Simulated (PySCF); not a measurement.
**$^{31}$P chemical shifts**

- GFN2-xTB structure
- GIAO PBE0/pcSseg-1 shieldings
- run in PySCF 2.14
- no solvent, non-relativistic, fast rotation and ring inversion assumed for equivalent nuclei, a single conformation

Shieldings were converted by a linear fit to measured shifts: $^{31}$P (scatter 18.1 ppm rms vs H3PO4, solution or neat liquid). Occasional misses reach two or three times the rms, and more in compound classes unlike the fitted ones.

Problem. Give the $^{31}$P shifts of `C[C@@H]1C[P@](C)(=O)[C@@H]1C`, `CC(C)[P@@]1(=O)C[C@H]1C`, `O=[PH]1CCCCCC1`, `CCP1CCOCC1`, `CC(C)P1(=O)CCC1`.

Solution. 
| compound | environment | δ (ppm) |
| --- | --- | --- |
| C[C@@H]1C[P@](C)(=O)[C@@H]1C | phosphorus bonded to 3 C, O, in a 4-membered ring | 13.9 |
| CC(C)[P@@]1(=O)C[C@H]1C | phosphorus bonded to 3 C, O, in a 3-membered ring | -36.4 |
| O=[PH]1CCCCCC1 | phosphorus bonded to 2 C, O, H, in a 7-membered ring | 6.2 |
| CCP1CCOCC1 | phosphorus bonded to 3 C, in a 6-membered ring | -50.5 |
| CC(C)P1(=O)CCC1 | phosphorus bonded to 3 C, O, in a 4-membered ring | 31.3 |

Problem. Order these by $^{31}$P shift, lowest first.
A. CC[C@@H]1[C@H](C)[P@@]1(C)=O
B. C[C@@H]1CC[C@@H](C)[PH]1=O
C. CCC[P@H](=S)CSC

Solution. A (-45.8 ppm, phosphorus bonded to 3 C, O, in a 3-membered ring), C (10.4 ppm, phosphorus bonded to 2 C, S, H), B (29.3 ppm, phosphorus bonded to 2 C, O, H, in a 5-membered ring).

Cost: 8 timed runs behind this (PBE0/pcSseg-1 NMR shielding; inputs of 21 atoms) took 29 s to 2.4 min of wall time each (median 45 s), on one thread of various Arm Neoverse and Intel Xeon processors (where recorded). Some hosts were shared, so the times are rough.
